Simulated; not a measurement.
Q: Mt4+, 105 electrons, occupied as [Rn] 5f14 6d5 (the NIST ground configuration). Calculated with a radial shooting solver on a logarithmic mesh with Libxc functionals: non-relativistic Kohn-Sham, PBE, spin-polarised, spherical densities, point nucleus; open shells are filled with parallel spins first (spin-orbit coupling, left out, can overturn this in heavy ions); relativity is left out, which matters for an element this heavy. Some entries of the table are withheld. Estimate them.

orbital,occ.,eigenvalue (Ry),r(max) (bohr)
1s down,1,-10503.01,0.009206
1s up,1,-10503.01,0.009206
2s up,1,-1888.227,0.04958
2s down,1,-1888.209,0.04958
2p up,3,-1837.239,0.03829
2p down,3,-1837.225,0.03829
3s up,1,-505.9214,0.1326
3s down,1,-505.9148,0.1326
3p up,3,-480.0199,0.1238
3p down,3,-480.0138,0.1238
3d up,5,-431.5993,0.09582
3d down,5,-431.5890,0.09582
4s up,1,-142.3143,0.2830
4s down,1,-142.3047,0.2830
4p up,3,-129.6413,0.2785
4p down,3,-129.6309,0.2785
4d up,5,-105.8269,0.2643
4d down,5,-105.8139,0.2644
4f up,7,-72.29741,0.2174
4f down,7,-72.28503,0.2174
5s up,1,-35.96464,0.5570
5s down,1,-35.94163,0.5571
5p up,3,-30.50343,0.5664
5p down,3,-30.48064,0.5665
5d up,5,-20.62052,0.5869
5d down,5,-20.59572,0.5870
5f up,7,-8.16604,0.6342
5f down,7,-8.12141,0.6341
6s up,1,(1),1.144
6s down,1,(2),1.136
6p up,3,-6.34731,1.221
6p down,3,-6.11211,1.211
6d up,5,-3.63481,1.454
6d down,0,-3.37016,1.443

A: 
(1) 6s up eigenvalue (Ry): -8.08168
(2) 6s down eigenvalue (Ry): -7.87286

Time and hardware: the calculation behind this took 0.27 s of wall time on one thread (processor not recorded).
